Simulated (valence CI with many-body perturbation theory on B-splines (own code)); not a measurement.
# Level structure of Th XLII

Level of theory: valence CI with perturbative core correlation (CI+MBPT): three valence electrons over a frozen Dirac-Fock core [Kr] 4d10, radial functions for each j: 8 s, 8 p, 9 d, 9 f, 6 g, 3 h, 2 i, with the one-electron correlation potential Σ1, the two-electron term Σ2, the three-electron term Σ3, Breit, model QED; selected CI, second order for the rest (own B-spline code, finite nucleus).

The last digits are not significant, and no measured levels were compared; by estimate large intervals hold to a few tenths of a per cent, small ones and those within an open d or f shell to about a per cent. Core correlation moves these levels by up to 7100 cm⁻¹, and in measured spectra 5 to 20 % of such shifts remained as error; rates that hang on mixing are uncertain with them. Only levels of the ground parity were solved; by the run's estimate the other parity begins above the list, which can be wrong where configurations are misplaced.

Levels 1 to 41 of 41, with energies above the lowest level, (4f5/2^3) J=9/2. "Leading %" is the weight of the configuration and term that name the level; weights of strongly mixed levels are sums over their largest components and can fall short. In the jj column 3d3/2^4 stands for four electrons in 3d with j = 3/2. Lifetimes count E1, E2, E3, M1 and M2 decay at the calculated energies, and are blank where another channel may lead or the interval is too uncertain; long ones can be off by a factor of two.

```tsv
No.	Configuration	Term	J	E (cm⁻¹)	Leading %	Leading jj	Lifetime
1	4f3	4I°	9/2	0	65	4f5/2^3 (96 %)	
2	4f3	2D°	3/2	54706	40	4f5/2^3 (95 %)	
3	4f3	4G°	5/2	88058	47	4f5/2^3 (91 %)	14.9 ms
4	4f3	4I°	11/2	88597	89	4f5/2^2 4f7/2 (98 %)	45.5 μs
5	4f3	2G°	9/2	119320	35	4f5/2^2 4f7/2 (95 %)	64.8 μs
6	4f3	4I°	13/2	133200	51	4f5/2^2 4f7/2 (84 %)	499 μs
7	4f3	4F°	5/2	138380	65	4f5/2^2 4f7/2 (97 %)	91.2 μs
8	4f3	4S°	3/2	140200	41	4f5/2^2 4f7/2 (97 %)	99.2 μs
9	4f3	2G°	7/2	141500	53	4f5/2^2 4f7/2 (98 %)	282 μs
10	4f3	2K°	15/2	160480	44	4f5/2^2 4f7/2 (86 %)	4.02 ms
11	4f3	4G°	7/2	163890	64	4f5/2^2 4f7/2 (94 %)	76.1 μs
12	4f3	4D°	1/2	183130	59	4f5/2^2 4f7/2 (98 %)	83.7 μs
13	4f3	4D°	3/2	184300	43	4f5/2^2 4f7/2 (91 %)	166 μs
14	4f3	2H°	11/2	184520	42	4f5/2^2 4f7/2 (91 %)	422 μs
15	4f3	4D°	5/2	184990	40	4f5/2^2 4f7/2 (95 %)	68.4 μs
16	4f3	2H°	9/2	196440	29	4f5/2^2 4f7/2 (71 %)	331 μs
17	4f3	4I°	13/2	205570	49	4f5/2 4f7/2^2 (86 %)	27.3 μs
18	4f3	2H°	9/2	231010	39	4f5/2 4f7/2^2 (92 %)	31.1 μs
19	4f3	4I°	15/2	236100	51	4f5/2 4f7/2^2 (72 %)	58.0 μs
20	4f3	4F°	7/2	237000	47	4f5/2 4f7/2^2 (97 %)	36.3 μs
21	4f3	2H°	11/2	240330	73	4f5/2 4f7/2^2 (87 %)	54.8 μs
22	4f3	4S°	3/2	247970	34	4f5/2 4f7/2^2 (94 %)	34.6 μs
23	4f3	2D°	5/2	263270	72	4f5/2 4f7/2^2 (96 %)	50.2 μs
24	4f3	4D°	7/2	269340	73	4f5/2^2 4f7/2 (51 %)	105 μs
25	4f3	2H°	9/2	269400	49	4f5/2 4f7/2^2 (85 %)	40.7 μs
26	4f3	4G°	11/2	276460	44	4f5/2 4f7/2^2 (94 %)	63.5 μs
27	4f3	2P°	1/2	278010	59	4f5/2 4f7/2^2 (98 %)	57.6 μs
28	4f3	2I°	13/2	285150	88	4f5/2 4f7/2^2 (98 %)	88.3 μs
29	4f3	2L°	17/2	291860	100	4f5/2 4f7/2^2 (100 %)	97.2 μs
30	4f3	2D°	3/2	293120	47	4f5/2 4f7/2^2 (95 %)	27.3 μs
31	4f3	2F°	5/2	305230	50	4f5/2 4f7/2^2 (97 %)	20.5 μs
32	4f3	2K°	15/2	330300	55	4f7/2^3 (85 %)	25.2 μs
33	4f3	2G°	9/2	330430	71	4f7/2^3 (49 %)	37.5 μs
34	4f3	2G°	7/2	338790	45	4f5/2 4f7/2^2 (53 %)	58.0 μs
35	4f3	2F°	7/2	352360	58	4f5/2 4f7/2^2 (84 %)	52.1 μs
36	4f3	2G°	9/2	361210	62	4f7/2^3 (49 %)	32.7 μs
37	4f3	2D°	3/2	371340	46	4f7/2^3 (96 %)	
38	4f3	2H°	11/2	371700	54	4f7/2^3 (91 %)	23.4 μs
39	4f3	2D°	5/2	388470	57	4f7/2^3 (61 %)	25.8 μs
40	4f3	2F°	5/2	470610	90	4f5/2 4f7/2^2 (63 %)	
41	4f3	2F°	7/2	477420	70	4f7/2^3 (80 %)
```

The ionisation energy to 4f2 3H_4 of the next ion comes out as 1897.5 eV (NIST: 1910 ± 100 eV (theoretical)). All 41 levels together are meant to be complete up to 496510 cm⁻¹.

Time and hardware: the run behind this took 86 s (wall time) on one thread of AMD EPYC 9R14 (Zen 4). The host was shared with other jobs, which can slow a run.
